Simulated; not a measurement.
Gas-phase electronic energies from the program, PBE0-D4/def2-TZVP geometries. CBS: MP2 limit from def2 TZ/QZ plus the TZ coupled-cluster correction, frozen cores. Functionals use def2-TZVPP. B3LYP here is the variant with VWN-RPA as its local correlation; programs differ in this. For Se outer-core shells are correlated without core-valence functions, which leaves a few kJ/mol of doubt a bond. Scalar relativity is left out up to krypton. One conformer a species, not always the lowest.

Consider the isomerisation: `CBOC=[Se]` → `C=CB(O)[SeH]`.

```
             level  ΔE (kJ/mol)
           ωB97X-V       -125.0
              PBE0       -125.5
             B3LYP       -118.5
SCS-MP2/def2-TZVPP       -129.8
CCSD(T)/def2-TZVPP       -130.8
SCS-MP2/def2-QZVPP       -129.5
     MP2/CBS(def2)       -129.8
    CCSD/CBS(def2)       -134.9
```

Problem. What does CCSD(T)/CBS give? (Best estimate.)

Solution. The calculation gave: -130.0 kJ/mol. The listed levels differ from it by 5.0, 4.5, 11.5, 0.2, -0.8, 0.5, 0.2, -4.9 kJ/mol.

Largest T1 diagnostic among the species: 0.017.

In def2-TZVPP, CCSD(T) changes the Hartree–Fock value by +3.6 kJ/mol (the triples alone add +4.9 kJ/mol) and MP2 changes it by +3.8 kJ/mol. From PBE to PBE0 (25 % exact exchange), in def2-TZVPP and without D4, ΔE moves by −9.4 kJ/mol.

CCSD(T)/CBS has its own doubt, a few kJ/mol and more with outer-core shells, so smaller differences from it don't rank the levels.

Wall times of runs on species here (10 atoms): PBE0-D4/def2-TZVPP single point (2 runs), 3.2 to 3.7 s each; wB97X-V/def2-TZVPP single point (2 runs), 8 to 9.5 s each; MP2/def2-QZVPP single point (2 runs), 29 to 31 s each; PBE0-D4/def2-TZVP relaxation (2 runs), 34 to 49 s each; CCSD(T)/def2-TZVPP single point (2 runs), 2.2 to 4 min each. They ran on 4 threads of Arm Neoverse V1 or Intel Xeon Platinum 8175M. The hosts were shared with other jobs. The program was a development build.
